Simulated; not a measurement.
Results of a calculation; reference values are marked as such.
Species: Po. Configuration: [Hg] 6p3 7p1 (not the ground configuration).

Level of theory: scalar-relativistic Kohn-Sham, PBE, spin-unpolarised, spherical densities, point nucleus (a radial shooting solver on a logarithmic mesh with Libxc functionals).

Energy parts (hartree):
| part | energy |
|---|---|
| total | -22192.4591 |
| kinetic | 25276.2008 |
| electron-nucleus | -55539.0802 |
| Hartree | 8473.0222 |
| exchange-correlation | -402.6019 |

Orbitals (lengths in bohr, moments of r in powers of bohr; <r^-3> diverges for s and p1/2; r(max) is where P^2 peaks):
orbital  occ.  eigenvalue (hartree)    r(max)  <r^-3>       <r^4>
1s          2             -3428.555  0.009470       -   3.128e-07
2s          2             -618.9360   0.05522       -  0.00004470
2p          6             -527.8053   0.04622   32590  0.00003777
3s          2             -150.3588    0.1558       -    0.001597
3p          6             -124.4242    0.1565    7630    0.001805
3d         10             -98.82854    0.1275   911.2    0.001386
4s          2             -35.11432    0.3495       -     0.03428
4p          6             -26.62172    0.3697    1902     0.04633
4d         10             -17.05348    0.3748   202.3     0.06127
4f         14              -6.55051    0.3346   42.12     0.09145
5s          2              -6.50499    0.7529       -      0.7668
5p          6              -4.08969    0.8395   374.9       1.339
5d         10              -1.40732    0.9972   27.53       4.119
6s          2              -0.79136     1.776       -       31.46
6p          3              -0.35138     2.238   37.70       100.9
7p          1              -0.04428     7.935   2.370       11000

The highest occupied level is 7p at -1.205 eV. The density falls to 0.001 e/bohr^3 at r = 4.45 bohr. Summed over all electrons, <r^2> = 149.4 bohr^2, which gives a Langevin (diamagnetic) susceptibility term of -118 x 10^-6 cm^3/mol.

Cost: the run behind this took 0.2 s of wall time on one thread (processor not recorded).
